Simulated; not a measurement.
The numbers below are computed, except where a source is named.
Fm5+, configuration [Rn] 5f9 (the NIST ground configuration). Code: a radial shooting solver on a logarithmic mesh with Libxc functionals. Model: Dirac Kohn-Sham, PBE, spin-unpolarised, spherical densities, point nucleus; open shells fill j = l - 1/2 first.

Spin-orbit splittings of the eigenvalues, e(l+1/2) - e(l-1/2), with zeta = 2 splitting/(2l+1) and mean radii in bohr:

| shell | occ. | splitting (eV) | zeta (eV) | <r> j=l-1/2 | <r> j=l+1/2 |
|---|---|---|---|---|---|
| 2p | 6 | 5856 | 3904 | 0.03949 | 0.05089 |
| 3p | 6 | ? | ? | 0.1208 | 0.1412 |
| 3d | 10 | 264.3 | 105.7 | 0.1211 | 0.1270 |
| 4p | 6 | 374.4 | 249.6 | 0.2759 | 0.3147 |
| 4d | 10 | 66.33 | 26.53 | 0.3084 | 0.3195 |
| 4f | 14 | 18.43 | 5.265 | 0.3022 | 0.3075 |
| 5p | 6 | 97.32 | 64.88 | 0.5834 | 0.6639 |
| 5d | 10 | 14.51 | 5.804 | 0.7232 | 0.7499 |
| 5f | 9 | 2.313 | 0.6610 | 0.9848 | 1.007 |
| 6p | 6 | 17.93 | 11.95 | 1.317 | 1.523 |

Estimate the 3p splitting.

Answer. 1379 eV (zeta = 919.3 eV).

Time and hardware: the run behind this took 0.18 s of wall time on one thread (processor not recorded).
